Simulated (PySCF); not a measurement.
W(NHMe2)(CO)5, C₇H₇NO₅W (singlet state).
Bonds: W1–N2, W1–C12, W1–C14, W1–C16, W1–C18, W1–C20, N2–C3, N2–C4, C12–O13, C14–O15, C16–O17, C18–O19, C20–O21. Hydrogens: H5 on N2; H6, H7, H8 on C3; H9, H10, H11 on C4.

Computed, not measured: PySCF, PBE0-D3(BJ)/def2-SVP geometry optimisation, gas phase, def2 core potentials past Kr.

Question: How far are the bound atoms from W1?

Answer: 6 atoms: C12 1.994 Å, C14 2.058 Å, C18 2.058 Å, C20 2.058 Å, C16 2.059 Å, N2 2.356 Å. The nearest atom not counted as bound is H5, at 2.74 Å.

Question: List the angles at W1.

Answer: 
```csv
angle,degrees,distance of the outer atoms (Å)
N2–W1–C12,178.0,4.35
C18–W1–C20,177.1,4.11
C14–W1–C16,176.8,4.11
N2–W1–C20,93.2,3.21
N2–W1–C16,93.1,3.21
C14–W1–C18,90.9,2.93
C16–W1–C18,90.1,2.91
N2–W1–C14,90.0,3.13
C14–W1–C20,89.8,2.91
N2–W1–C18,89.7,3.12
C16–W1–C20,89.1,2.89
C12–W1–C14,88.8,2.84
C12–W1–C18,88.7,2.83
C12–W1–C20,88.5,2.83
C12–W1–C16,88.1,2.82
```

Question: What is the shape at W1?

Answer: Octahedral: the three widest angles are 178.0°, 177.1° and 176.8°, the others run from 88.1° to 93.2°. The W–C distances aren't all alike: 1.994 to 2.059 Å.

Question: What are the other bond lengths?

Answer: N2–C3, N2–C4 1.465 Å; C12–O13 1.152 Å; C14–O15 and 3 like bonds 1.147 Å. (A selection.)

Question: Give some angles away from the centre.

Answer: W1–N2–C3 114.3°, C3–N2–C4 111.4°, W1–C12–O13 179.7°, W1–C14–O15 177.7°.

Question: What are the rotational constants (commonest isotopes, rigid rotor)?

Answer: A = 554.5, B = 504.8, C = 481.1 MHz: an asymmetric top.

Point group: Cs (every atom within 0.08 Å of its image). Charge 0, singlet. Whether it is a minimum is left open (no frequencies).

Cost: the PBE0-D3(BJ)/def2-SVP geometry optimisation behind this (21 atoms in its input) needed 3 min on 2 threads of AMD EPYC 7R43, with a peak memory of 1.6 GiB. The host was shared with other jobs, which can slow a run.
